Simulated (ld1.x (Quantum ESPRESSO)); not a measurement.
## No TM: all-electron and pseudo phase curves

```
Element                 : No (Z = 102)
Generator               : ld1.x (Quantum ESPRESSO) 7.5
Type                    : norm-conserving Troullier–Martins (Kleinman–Bylander form)
Functional              : LDA (PZ)
Relativity              : scalar-relativistic
Frozen core             : [Xe] 4f14 5d10 5f13
Valence charge          : 11
Reference configuration : 6s2 6p6 6d1 7s2 7p0
Partial waves           : 6s (bound): rc 1.15 bohr; 6d (bound): rc 2.85 bohr; 6p (bound): rc 1.50 bohr
Local potential         : the p channel
Core correction         : a·sin(br)/r model core inside 0.95 bohr
```

Occupied shells without a wave of their own: 7s. They enter only through the test configuration that unscreens the potential, and ld1.x also counts them in the model core charge.

The phase is arctan(r·u′/u) with u = r·R(r), unwrapped; energies in Ry, scanned from -7 to 5 Ry. A pole is an energy at which the radial function vanishes at the test radius. The pseudo phase is shifted by a multiple of π to meet the all-electron one at the reference energy, and phase errors are pseudo minus all-electron; the curves can meet again beyond the range given. Levels narrower than the energy grid can be missing from the lists of poles. n/a: not evaluated, since a narrow level or a reset projector energy made the automatic matching unsafe.

| channel | radius (bohr) | reference energy (Ry) | poles, all-electron | poles, pseudo | unbroken range about the reference energy with phases within 0.05 rad | phase error 1 Ry above the reference energy (rad) |
| --- | --- | --- | --- | --- | --- | --- |
| s | 3.10 | -5.07 | 1.29 | 1.24 | n/a | n/a |
| p | 3.10 | -2.16 | -2.08, 3.08 | -2.08, 3.01 | the whole range | -0.000 |
| d | 3.10 | -0.12 | 0.59 | 0.59 | below 2.3 | -0.002 |

ld1.x takes every shell without a wave as core, so the model core holds the 7s electrons as well and exchange and correlation see them twice. This cancels in the reference configuration, but the file is broken for other ones, and its errors say nothing about a proper core correction.

Phases in the d channel:

| E (Ry) | all-electron | pseudo |
| --- | --- | --- |
| -7.00 | 1.448 | 1.448 |
| -6.74 | 1.445 | 1.445 |
| -6.48 | 1.442 | 1.442 |
| -6.22 | 1.440 | 1.440 |
| -5.96 | 1.437 | 1.437 |
| -5.70 | 1.434 | 1.434 |
| -5.44 | 1.430 | 1.430 |
| -5.18 | 1.427 | 1.427 |
| -4.92 | 1.423 | 1.423 |
| -4.66 | 1.419 | 1.419 |
| -4.40 | 1.414 | 1.414 |
| -4.14 | 1.409 | 1.409 |
| -3.88 | 1.403 | 1.403 |
| -3.62 | 1.397 | 1.397 |
| -3.36 | 1.389 | 1.389 |
| -3.10 | 1.381 | 1.381 |
| -2.84 | 1.372 | 1.372 |
| -2.58 | 1.361 | 1.361 |
| -2.32 | 1.348 | 1.348 |
| -2.06 | 1.332 | 1.331 |
| -1.80 | 1.311 | 1.311 |
| -1.54 | 1.284 | 1.284 |
| -1.28 | 1.246 | 1.246 |
| -1.02 | 1.188 | 1.188 |
| -0.76 | 1.085 | 1.085 |
| -0.50 | 0.847 | 0.847 |
| -0.24 | 0.044 | 0.043 |
| 0.02 | -1.063 | -1.063 |
| 0.28 | -1.412 | -1.412 |
| 0.54 | -1.552 | -1.552 |
| 0.80 | -1.633 | -1.635 |
| 1.06 | -1.696 | -1.698 |
| 1.32 | -1.755 | -1.758 |
| 1.58 | -1.820 | -1.826 |
| 1.84 | -1.905 | -1.917 |
| 2.10 | -2.035 | -2.062 |
| 2.36 | -2.275 | -2.343 |
| 2.62 | -2.794 | -2.964 |
| 2.88 | -3.593 | -3.763 |
| 3.14 | -4.093 | -4.182 |
| 3.40 | -4.323 | -4.374 |
| 3.66 | -4.444 | -4.479 |
| 3.92 | -4.519 | -4.546 |
| 4.18 | -4.570 | -4.592 |
| 4.44 | -4.607 | -4.627 |
| 4.70 | -4.636 | -4.655 |
| 4.96 | -4.660 | -4.678 |

Cost: the calculation behind this took 2.5 s of wall time on one thread (processor not recorded).
